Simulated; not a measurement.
The numbers below are computed, except where a source is named.
Q: All-electron atom: Rf2+ in [Xe] 4f14 5d10 5f14 6s1.75 6p6 7s2 7p0.25 (fractional occupations, a model configuration). Code: a radial shooting solver on a logarithmic mesh with Libxc functionals. Model: Dirac Kohn-Sham, PBE, spin-unpolarised, spherical densities, finite nucleus; open shells fill j = l - 1/2 first; Fermi nuclear charge, rms radius 5.95 fm (estimated from 0.836 A^(1/3) + 0.57 fm). Some entries of the table are withheld. Estimate them.

| orbital | occ. | eigenvalue (hartree) | <r> (bohr) | <1/r> (bohr^-1) |
|---|---|---|---|---|
| 1s1/2 | 2 | -5774.857 | 0.01125 | 155.8 |
| 2s1/2 | 2 | -1133.556 | 0.04625 | 40.68 |
| 2p1/2 | 2 | -1100.139 | 0.03662 | 40.87 |
| 2p3/2 | 4 | -835.8521 | 0.04863 | 26.31 |
| 3s1/2 | 2 | -297.4713 | 0.1214 | 14.53 |
| 3p1/2 | 2 | (1) | 0.1130 | 14.48 |
| 3p3/2 | 4 | (2) | 0.1344 | 10.61 |
| 3d3/2 | 4 | -193.9276 | (3) | 10.51 |
| 3d5/2 | 6 | -182.2604 | (4) | 9.848 |
| 4s1/2 | 2 | -81.58696 | 0.2612 | 6.222 |
| 4p1/2 | 2 | -74.05931 | 0.2575 | 6.125 |
| 4p3/2 | 4 | -56.71302 | 0.2977 | 4.803 |
| 4d3/2 | 4 | -44.89563 | 0.2903 | (5) |
| 4d5/2 | 6 | -41.89407 | 0.3016 | (6) |
| 4f5/2 | 6 | -26.32644 | 0.2826 | 4.168 |
| 4f7/2 | 8 | -25.47361 | 0.2879 | 4.080 |
| 5s1/2 | 2 | -19.88004 | 0.5261 | 2.844 |
| 5p1/2 | 2 | -16.67980 | 0.5391 | 2.735 |
| 5p3/2 | 4 | -12.03433 | 0.6224 | 2.222 |
| 5d3/2 | 4 | (7) | 0.6731 | 2.006 |
| 5d5/2 | 6 | (8) | 0.7007 | 1.909 |
| 6s1/2 | 1.75 | -3.56847 | 1.140 | 1.196 |
| 6p1/2 | 2 | -2.56416 | 1.250 | 1.076 |
| 6p3/2 | 4 | -1.79104 | 1.506 | 0.8589 |
| 5f5/2 | 6 | -1.44937 | 0.9205 | (9) |
| 5f7/2 | 8 | -1.33863 | 0.9481 | (10) |
| 7s1/2 | 2 | -0.76713 | 2.803 | 0.4521 |
| 7p1/2 | 0.25 | -0.55882 | 3.288 | 0.3825 |
| 7p3/2 | 0 | -0.45984 | 3.836 | 0.3259 |

A: 
(1) 3p1/2 eigenvalue (hartree): -281.6124
(2) 3p3/2 eigenvalue (hartree): -218.8059
(3) 3d3/2 <r> (bohr): 0.1151
(4) 3d5/2 <r> (bohr): 0.1211
(5) 4d3/2 <1/r> (bohr^-1): 4.632
(6) 4d5/2 <1/r> (bohr^-1): 4.396
(7) 5d3/2 eigenvalue (hartree): -7.36142
(8) 5d5/2 eigenvalue (hartree): -6.68301
(9) 5f5/2 <1/r> (bohr^-1): 1.434
(10) 5f7/2 <1/r> (bohr^-1): 1.392

The calculation behind this took 0.28 s (wall time) on one thread (processor not recorded).
